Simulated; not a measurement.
Problem. All-electron atom: Cm3+ in [Rn] 5f7. Method: Dirac Kohn-Sham, PBE, spin-unpolarised, spherical densities, point nucleus; open shells are shared between the two j in proportion to 2j + 1; computed with a radial shooting solver on a logarithmic mesh with Libxc functionals. Some entries of the table are withheld. Estimate them.

orbital,occ.,eigenvalue (eV),<r> (bohr)
1s1/2,2,-128666.9,0.01278
2s1/2,2,-24446.13,0.05281
2p1/2,2,(1),0.04253
2p3/2,4,(2),0.05334
3s1/2,2,-6274.871,0.1378
3p1/2,2,-5889.877,0.1292
3p3/2,4,-4784.235,0.1486
3d3/2,4,-4189.073,0.1278
3d5/2,6,-3970.624,0.1334
4s1/2,2,-1658.679,0.2984
4p1/2,2,-1483.418,0.2961
4p3/2,4,-1188.973,0.3337
4d3/2,4,-914.4700,0.3287
4d5/2,6,-861.1950,0.3397
4f5/2,6,-499.7823,0.3250
4f7/2,8,-485.3985,0.3303
5s1/2,2,-396.2536,0.6136
5p1/2,2,(3),0.6352
5p3/2,4,(4),0.7149
5d3/2,4,-150.8648,0.7897
5d5/2,6,-139.9316,0.8173
6s1/2,2,-79.6848,1.343
6p1/2,2,(5),1.488
6p3/2,4,(6),1.717
5f5/2,3,-31.2442,1.187
5f7/2,4,-29.8204,1.219

Solution. 
(1) 2p1/2 eigenvalue (eV): -23594.82
(2) 2p3/2 eigenvalue (eV): -18850.19
(3) 5p1/2 eigenvalue (eV): -326.1401
(4) 5p3/2 eigenvalue (eV): -252.8469
(5) 6p1/2 eigenvalue (eV): -58.8550
(6) 6p3/2 eigenvalue (eV): -46.6597

Cost: the run behind this took 0.21 s on one thread (processor not recorded).
